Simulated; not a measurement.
A geometry optimisation was started from the structure below. ZrI4, start shape: square planar.

```xyz
5

Zr     0.0000     0.0000     0.0000
I      3.2321     0.0000     0.0000
I      0.0000     3.2321     0.0000
I     -3.2321     0.0000     0.0000
I      0.0000    -3.2321     0.0000
```
Charge 0, spin multiplicity 1.

Calculation: PBE-D3(BJ)/def2-TZVP with def2 ECPs, restricted.

After 7 energy evaluations the energy has fallen by 269.1 kJ/mol and the intended bonds are there, in a shape that is square planar. The end point (D4h): first-order saddle, 48i cm⁻¹. The lowest imaginary mode moves mainly I2, I3, I4, I5. The symmetry of the start probably held the run here.
Pushed off the saddle, the structure relaxes by a further 188.2 kJ/mol and now the bonds are those of the previous point, in a shape that is tetrahedral (now against before: I–Zr 2.69 against 2.76 Å; sorted bond angles differing by up to 71°). The end point (Td): minimum.

Final distances Zr1–I2 2.690 Å, Zr1–I3 2.690 Å, Zr1–I4 2.690 Å, Zr1–I5 2.690 Å; angles at Zr1 109, 109, 109, 109, 109, 109°.

Bonds are judged by distance (1.2 times the sum of covalent radii, 1.32 for bridging hydrogen, 1.5 where pieces are held stiffly; atoms across a flat four-ring of two O, N, S or halogen bridges, and doubly bridged s-block atoms, are not joined).
